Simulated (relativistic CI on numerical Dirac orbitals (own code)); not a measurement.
Inner-shell lines of Yb XLIX

Calculated at this level of theory: Dirac-Coulomb-Breit CI, separate exchange-only KLI orbitals for each configuration, model QED, valence Slater integrals scaled by 0.85 (own radial code, finite nucleus).

Configuration list (outside the closed core 1s2 2s2 3s2 3p6): 2p⁶3d⁴, 2p⁵3d⁵, 2p⁵3d⁴4s. Levels of other configurations are missing.

The table holds the strongest lines. The upper levels have an inner-shell vacancy. Auger decay, open to those above the ionisation limit, is not computed, and radiative decays to configurations outside the model are missing too. Absolute energies can be off by a few tenths of a per cent, and at this charge the scaling can make term splittings too narrow, so close lines can change order. LS names give the leading component, which can be well under half, for lower levels too. Brackets number the levels in order of energy.

```
E (eV)              Upper            Lower   A (s⁻¹)  gA (s⁻¹)
7663.3  2p⁵3d⁵ ³H°6 [147]  2p⁶3d⁴ ³H6 [23]  9.70e+14  1.26e+16
7666.5  2p⁵3d⁵ ¹G°4 [163]  2p⁶3d⁴ ¹G4 [29]  1.04e+15  9.33e+15
7667.2  2p⁵3d⁵ ³G°5 [150]  2p⁶3d⁴ ³G5 [22]  9.39e+14  1.03e+16
7671.0  2p⁵3d⁵ ¹I°6 [113]  2p⁶3d⁴ ¹I6 [11]  1.30e+15  1.69e+16
7671.1  2p⁵3d⁵ ³F°4 [131]  2p⁶3d⁴ ³F4 [17]  1.27e+15  1.14e+16
7671.3  2p⁵3d⁵ ³H°5 [110]  2p⁶3d⁴ ³H5 [10]  1.34e+15  1.47e+16
7672.1  2p⁵3d⁵ ³F°3 [165]  2p⁶3d⁴ ³F3 [28]  1.28e+15  8.97e+15
7675.6   2p⁵3d⁵ ³H°4 [68]   2p⁶3d⁴ ³F4 [3]  1.74e+15  1.56e+16
7675.8  2p⁵3d⁵ ¹F°3 [167]  2p⁶3d⁴ ¹G4 [29]  1.38e+15  9.63e+15
7678.6  2p⁵3d⁵ ³G°4 [118]  2p⁶3d⁴ ³H5 [10]  1.38e+15  1.25e+16
7679.3  2p⁵3d⁵ ³D°3 [173]  2p⁶3d⁴ ³F4 [32]  1.77e+15  1.24e+16
7680.2  2p⁵3d⁵ ³F°4 [158]  2p⁶3d⁴ ³G5 [22]  1.56e+15  1.41e+16
7682.4  2p⁵3d⁵ ³G°5 [123]  2p⁶3d⁴ ¹I6 [11]  1.12e+15  1.23e+16
7683.5  2p⁵3d⁵ ³G°5 [160]  2p⁶3d⁴ ³H6 [23]  1.84e+15  2.03e+16
7685.7  2p⁵3d⁵ ³D°3 [157]  2p⁶3d⁴ ⁵D4 [20]  1.29e+15  9.02e+15
8657.2  2p⁵3d⁵ ³F°4 [224]  2p⁶3d⁴ ¹G4 [29]  1.01e+15  9.11e+15
8657.7  2p⁵3d⁵ ³H°6 [213]  2p⁶3d⁴ ³H6 [23]  1.14e+15  1.49e+16
8658.4  2p⁵3d⁵ ³G°5 [239]  2p⁶3d⁴ ³F4 [32]  9.53e+14  1.05e+16
8661.2  2p⁵3d⁵ ³G°5 [188]  2p⁶3d⁴ ¹I6 [11]  1.16e+15  1.28e+16
8662.1  2p⁵3d⁵ ³F°4 [241]  2p⁶3d⁴ ³F4 [32]  9.74e+14  8.77e+15
```

Time and hardware: the calculation behind this took 1.7 s of wall time on one thread (processor not recorded).
